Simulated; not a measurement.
Reactions of CH8SSi2, SMILES `[SiH3]C([SiH3])S`.

Gas-phase electronic energies from the program, PBE0-D4/def2-TZVP geometries. CBS: MP2 limit from def2 TZ/QZ plus the TZ coupled-cluster correction, frozen cores. This one scheme is used for every species. Double bonds are as drawn, so ΔE can hold a change between cis and trans. DFT in def2-TZVPP. Each species was taken in one conformer, which may not be the lowest.

```csv
reaction,CCSD(T)/CBS(def2) (kcal/mol)
`[SiH3]C([SiH3])S` + H–F → `FC([SiH3])S` + SiH₄,24.3
`[SiH3]C([SiH3])S` + `C=C[SiH2]O` → `C=C[SiH2]O[SiH3]` + `[SiH3]CS`,-24.4
`[SiH3]C([SiH3])S` + `OB(O)O` → `OB(O)O[SiH3]` + `[SiH3]CS`,?
`[SiH3]C([SiH3])S` + `B/C=C/O` → `B/C=C/O[SiH3]` + `[SiH3]CS`,-16.3
```

Fill in the missing values. (Estimate.)

Computed: `[SiH3]C([SiH3])S` + `OB(O)O` → `OB(O)O[SiH3]` + `[SiH3]CS`: -20.2 kcal/mol.

Largest T1 diagnostic: 0.013, for `B/C=C/O`.

Wall times of runs on species here: PBE0-D4/def2-TZVP vibrational analysis (7 runs), 1.2 s to 4 min each. They ran on 2 to 4 threads of Arm Neoverse V1 (where recorded). Some shared hosts; development build.
